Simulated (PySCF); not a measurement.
Polarisability and C₆ of Ra(2+) (radium, charge +2)

[Rn], closed-shell 1S. Computed with PySCF 2.14 in aug-cc-pwCVTZ-X2C (12s11p9d5f, 125 functions), with the spin-free X2C one-electron Hamiltonian (Gaussian nucleus). Coupled (time-dependent) response in atomic units; α is the mean over directions.

| method | mean α (bohr³) | C₆ (like pair) | S(−4) |
| --- | --- | --- | --- |
| PBE0 | 13.55 | 119.3 | 21.83 |

S(−4) is the Cauchy moment in α(ω) = α(0) + S(−4) ω² + …

α(iu) at PBE0:

```json
{"u (hartree)": "0", "α(iu) (bohr³)": "13.55"}
{"u (hartree)": "0.0500", "α(iu) (bohr³)": "13.50"}
{"u (hartree)": "0.100", "α(iu) (bohr³)": "13.34"}
{"u (hartree)": "0.200", "α(iu) (bohr³)": "12.74"}
{"u (hartree)": "0.300", "α(iu) (bohr³)": "11.87"}
{"u (hartree)": "0.500", "α(iu) (bohr³)": "9.808"}
{"u (hartree)": "0.750", "α(iu) (bohr³)": "7.459"}
{"u (hartree)": "1.00", "α(iu) (bohr³)": "5.708"}
{"u (hartree)": "1.50", "α(iu) (bohr³)": "3.601"}
{"u (hartree)": "2.00", "α(iu) (bohr³)": "2.497"}
{"u (hartree)": "3.00", "α(iu) (bohr³)": "1.437"}
{"u (hartree)": "5.00", "α(iu) (bohr³)": "0.6683"}
```

For an ion, C₆ is the dispersion term alone; charge-induced terms of lower order in 1/R come first.

Spin-orbit coupling, which splits the p, d and f shells strongly at this Z, is absent.
